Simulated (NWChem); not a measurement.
```tsv
	SMILES	formula	geometry optimised at
A	[SiH3][O][Cd][Cl]	CdSiH3OCl	PBE-D3(BJ)/def2-SVP
B	[CH3][SnH2][CH3]	C2H8Sn	PBE0/def2-SVP
C	C=CB(N)O	C2H6BNO	B3LYP/6-31G* (spherical d)
D	[CdH][O]C	CH4CdO	PBE0/def2-SVP
```

Q: Rank by dipole moment, lowest first, as NWChem gives it at BHandHLYP/def2-SVP; def2 core potentials past Kr. Flexible species stand in one conformer each, which need not be the lowest.

A: A (0.32 D), B (0.75 D), D (1.41 D), C (2.60 D)
